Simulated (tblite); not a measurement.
C₆H₅O₃ (doublet state).
Numbering: `[O:1]=[c:2]1[cH:3][c:4][o:5][c:6]([CH2:7][OH:8])[cH:9]1` (hydrogens: H10 on C3; H11, H12 on C7; H13 on O8; H14 on C9)

Computed with GFN2-xTB (tblite), gas phase: L-BFGS steps from a force-field or distance-geometry start until the largest atomic force falls under 0.01 eV/Å.

Step 33: E = -747.4557 eV
```
atom  x, y, z in Å  |  force x, y, z in eV/Å
O1      2.4836    1.8442    0.0117   -0.033   0.020  -0.012
C2      1.7478    0.8819   -0.0292    0.027  -0.032   0.063
C3      2.2731   -0.5032    0.0664    0.008   0.033  -0.042
C4      1.4231   -1.5153   -0.0044    0.007   0.040  -0.076
O5      0.1259   -1.4399   -0.1687    0.018   0.011   0.009
C6     -0.4353   -0.2092   -0.2396   -0.011  -0.016  -0.090
C7     -1.9390   -0.2851   -0.3177   -0.018   0.004   0.006
O8     -2.4750   -0.5381    0.9562   -0.060  -0.038   0.012
C9      0.2967    0.9189   -0.1572    0.058  -0.068  -0.026
H10     3.3366   -0.6285    0.1700   -0.033   0.059   0.041
H11    -2.3557    0.6353   -0.7480    0.080   0.064   0.025
H12    -2.2315   -1.1321   -0.9433   -0.003  -0.020   0.024
H13    -2.0831    0.0760    1.5860   -0.088   0.065   0.079
H14    -0.1678    1.8949   -0.2042    0.048  -0.123  -0.013
```

Step 34: E = -747.4623 eV
```
atom  x, y, z in Å  |  force x, y, z in eV/Å
O1      2.4747    1.8503    0.0116    0.027  -0.043   0.001
C2      1.7535    0.8761   -0.0313   -0.035   0.132   0.036
C3      2.2823   -0.5034    0.0581   -0.020   0.020  -0.008
C4      1.4319   -1.5152   -0.0119    0.008  -0.032  -0.064
O5      0.1349   -1.4479   -0.1732   -0.021   0.049  -0.049
C6     -0.4300   -0.2175   -0.2479   -0.025  -0.031   0.023
C7     -1.9369   -0.2867   -0.3128    0.000  -0.035   0.039
O8     -2.4598   -0.5591    0.9647    0.065   0.211   0.066
C9      0.3027    0.9081   -0.1581   -0.002  -0.043  -0.038
H10     3.3431   -0.6270    0.1709    0.033   0.043   0.024
H11    -2.3588    0.6431   -0.7204    0.121  -0.017   0.001
H12    -2.2261   -1.1262   -0.9497   -0.059  -0.009   0.044
H13    -2.1418    0.1250    1.5731   -0.165  -0.168  -0.047
H14    -0.1701    1.8800   -0.1951    0.074  -0.077  -0.028
```

Step 35: E = -747.4649 eV
```
atom  x, y, z in Å  |  force x, y, z in eV/Å
O1      2.4724    1.8523    0.0130    0.040  -0.045   0.009
C2      1.7542    0.8762   -0.0308   -0.046   0.127   0.012
C3      2.2827   -0.5026    0.0568   -0.018   0.011   0.006
C4      1.4322   -1.5143   -0.0159    0.019  -0.043  -0.046
O5      0.1349   -1.4488   -0.1745   -0.017   0.033  -0.064
C6     -0.4307   -0.2188   -0.2500   -0.010  -0.037   0.060
C7     -1.9378   -0.2846   -0.3118    0.018  -0.033   0.047
O8     -2.4648   -0.5515    0.9654   -0.042  -0.055  -0.130
C9      0.3045    0.9048   -0.1610   -0.023  -0.022  -0.034
H10     3.3429   -0.6240    0.1754    0.042   0.027   0.013
H11    -2.3552    0.6461   -0.7216    0.109  -0.022  -0.008
H12    -2.2264   -1.1268   -0.9456   -0.077   0.007   0.040
H13    -2.1421    0.1164    1.5775   -0.043   0.079   0.124
H14    -0.1675    1.8753   -0.1989    0.048  -0.026  -0.028
```

Task: Estimate the geometry and energy of step 36. (The exact step hangs on the optimiser's Hessian estimate; all steps are aligned on step 35, rigid shifts and turns removed.)

Result: E = -747.4667 eV, largest force 0.133 eV/Å
```
atom  x, y, z in Å  |  force x, y, z in eV/Å
O1      2.4714    1.8541    0.0148    0.051  -0.041   0.009
C2      1.7556    0.8768   -0.0321   -0.037   0.080   0.010
C3      2.2849   -0.5026    0.0543   -0.017   0.012   0.015
C4      1.4342   -1.5143   -0.0215    0.025  -0.030  -0.037
O5      0.1363   -1.4496   -0.1789   -0.001   0.008  -0.064
C6     -0.4301   -0.2205   -0.2506    0.005  -0.034   0.064
C7     -1.9375   -0.2844   -0.3091    0.027  -0.030   0.031
O8     -2.4650   -0.5528    0.9665   -0.052  -0.067  -0.092
C9      0.3068    0.9016   -0.1638   -0.029   0.003  -0.023
H10     3.3452   -0.6230    0.1790    0.020   0.023  -0.001
H11    -2.3550    0.6476   -0.7163    0.115  -0.035  -0.023
H12    -2.2244   -1.1272   -0.9431   -0.093   0.016   0.035
H13    -2.1588    0.1228    1.5791   -0.034   0.074   0.105
H14    -0.1642    1.8710   -0.2003    0.019   0.022  -0.030
```

The energy changes by -0.0019 eV. The first-order estimate −F·Δx gives -0.0024 eV and the mean of the old and new forces, exact on a quadratic surface, -0.0019 eV. The step makes an angle of 72° with the force vector and moves no atom by more than 0.018 Å.

The cost below is that of the whole relaxation. On AMD EPYC 9B14, one thread, shared host with 90 logical CPUs at a one-minute load of 9.9, this took 0.8 s.
